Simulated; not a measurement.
Program: an electronic-structure code.

The input (input.yaml):

```yaml
crystal:
  periodic: [false, false, false]
  atoms:
    - { symbol: W, position_ang: [-0.241055, -0.184635, -0.219676] }
    - { symbol: F, position_ang: [-0.183062, 0.060354, 1.636557] }
    - { symbol: F, position_ang: [1.629737, -0.125977, -0.278079] }
    - { symbol: F, position_ang: [-0.325152, 1.661661, -0.477213] }
    - { symbol: F, position_ang: [-2.109151, -0.263642, -0.150647] }
    - { symbol: F, position_ang: [-0.163337, -2.039056, 0.033408] }
    - { symbol: F, position_ang: [-0.292916, -0.448528, -2.071149] }
    - { symbol: S, position_ang: [2.357131, 2.401687, 1.997649] }
    - { symbol: H, position_ang: [3.091553, 1.358864, 1.515287] }
    - { symbol: H, position_ang: [1.695854, 1.583671, 2.865363] }
basis:
  gaussian: { orbitals: def2-SVP }
hamiltonian:
  xc: blyp
  dispersion: d4
neb:
  order_check: false
  images: 0
  f_tol: 0.05
  max_iterations: 8
  optimiser: fire
  climbing: immediate
  final_atoms:
    - { symbol: W, position_ang: [0.30207488, 0.04847273, -0.4813848] }
    - { symbol: F, position_ang: [1.03513559, 1.20458056, 3.289028] }
    - { symbol: F, position_ang: [1.48903286, -1.41115878, -0.43019142] }
    - { symbol: F, position_ang: [-1.08357386, 1.28354756, -0.7914755] }
    - { symbol: F, position_ang: [-0.12148699, -0.10578443, 1.38809854] }
    - { symbol: F, position_ang: [-1.0499733, -1.26809282, -0.66358545] }
    - { symbol: F, position_ang: [0.89580082, 0.38454721, -2.21302879] }
    - { symbol: S, position_ang: [1.88091592, 1.65379897, 0.26628646] }
    - { symbol: H, position_ang: [1.6680243, 1.61528854, 1.63174962] }
    - { symbol: H, position_ang: [0.44365179, 0.59919945, 2.85600333] }
  initial_path:
    images:
      - { positions_ang: [[-0.241055, -0.184635, -0.219676], [-0.183062, 0.060354, 1.636557], [1.629737, -0.125977, -0.278079], [-0.325152, 1.661661, -0.477213], [-2.109151, -0.263642, -0.150647], [-0.163337, -2.039056, 0.033408], [-0.292916, -0.448528, -2.071149], [2.357131, 2.401687, 1.997649], [3.091553, 1.358864, 1.515287], [1.695854, 1.583671, 2.865363]] }
      - { positions_ang: [[-0.1615497, -0.12962257, -0.13983682], [-0.11884694, 0.06376282, 1.83035771], [1.70230224, -0.09046322, -0.18217514], [-0.21780783, 1.71738982, -0.33680468], [-2.02360431, -0.18234792, -0.0904145], [-0.10954424, -1.98205163, 0.05416238], [-0.19952161, -0.33082845, -1.99029118], [2.16777918, 2.22654169, 1.59530534], [2.99637084, 1.33223973, 1.52520529], [1.42402436, 1.37977874, 2.5859916]] }
      - { positions_ang: [[-0.0820444, -0.07461014, -0.05999764], [-0.05463187, 0.06717164, 2.02415842], [1.77486749, -0.05494943, -0.08627128], [-0.11046366, 1.77311864, -0.19639637], [-1.93805761, -0.10105385, -0.030182], [-0.05575147, -1.92504725, 0.07491675], [-0.10612722, -0.2131289, -1.90943335], [1.97842736, 2.05139637, 1.19296169], [2.90118868, 1.30561545, 1.53512357], [1.15219472, 1.17588648, 2.30662021]] }
      - { positions_ang: [[-0.0025391, -0.01959771, 0.01984154], [0.00958319, 0.07058045, 2.21795913], [1.84743273, -0.01943565, 0.00963258], [-0.00311949, 1.82884746, -0.05598805], [-1.85251092, -0.01975977, 0.0300505], [-0.00195871, -1.86804288, 0.09567113], [-0.01273284, -0.09542935, -1.82857553], [1.78907553, 1.87625106, 0.79061803], [2.80600652, 1.27899118, 1.54504186], [0.88036508, 0.97199421, 2.02724881]] }
      - { positions_ang: [[0.09899889, 0.00309244, -0.14723391], [0.35143399, 0.44858049, 2.57498209], [1.7279661, -0.48334336, -0.13697542], [-0.36327094, 1.64708082, -0.30115054], [-1.27550295, -0.04843466, 0.48273318], [-0.3512969, -1.66805952, -0.1574144], [0.29011172, 0.06456284, -1.95672661], [1.81968899, 1.80210036, 0.61584084], [2.42667911, 1.3910903, 1.57394444], [0.73479398, 0.84772929, 2.30350032]] }
      - { positions_ang: [[0.20053689, 0.02578258, -0.31430935], [0.69328479, 0.82658053, 2.93200505], [1.60849948, -0.94725107, -0.28358342], [-0.7234224, 1.46531419, -0.54631302], [-0.69849497, -0.07710955, 0.93541586], [-0.7006351, -1.46807617, -0.41049992], [0.59295627, 0.22455502, -2.0848777], [1.85030245, 1.72794966, 0.44106365], [2.04735171, 1.50318942, 1.60284703], [0.58922288, 0.72346437, 2.57975182]] }
      - { positions_ang: [[0.30207488, 0.04847273, -0.4813848], [1.03513559, 1.20458056, 3.289028], [1.48903286, -1.41115878, -0.43019142], [-1.08357386, 1.28354756, -0.7914755], [-0.12148699, -0.10578443, 1.38809854], [-1.0499733, -1.26809282, -0.66358545], [0.89580082, 0.38454721, -2.21302879], [1.88091592, 1.65379897, 0.26628646], [1.6680243, 1.61528854, 1.63174962], [0.44365179, 0.59919945, 2.85600333]] }
```

Launched with:

```bash
$ dft run input.yaml --threads 4 --pin off --max-ram 5120MiB --backend cpu --events-out ev --progress --plain --runs-dir out
```

Q: What happens when this is run?

A: The input was rejected before any iteration.

```
Error: 2 input errors — fix all and re-run
  1. invalid value for `neb.images`: must be ≥ 1; got 0
  2. invalid value for `neb.initial_path`: its number of entries is 7 where neb.images is 0 — a listed band holds both endpoints and every movable image in path order, neb.images + 2 = 2 entries, and is never re-spaced: set neb.images to 5, or list 2 entries
```

The BLYP-D4/def2-SVP path search behind this (10 atoms in its input) lasted 0.02 s of wall time on 4 threads of Arm Neoverse V2. The host was shared, and the program was a development build.
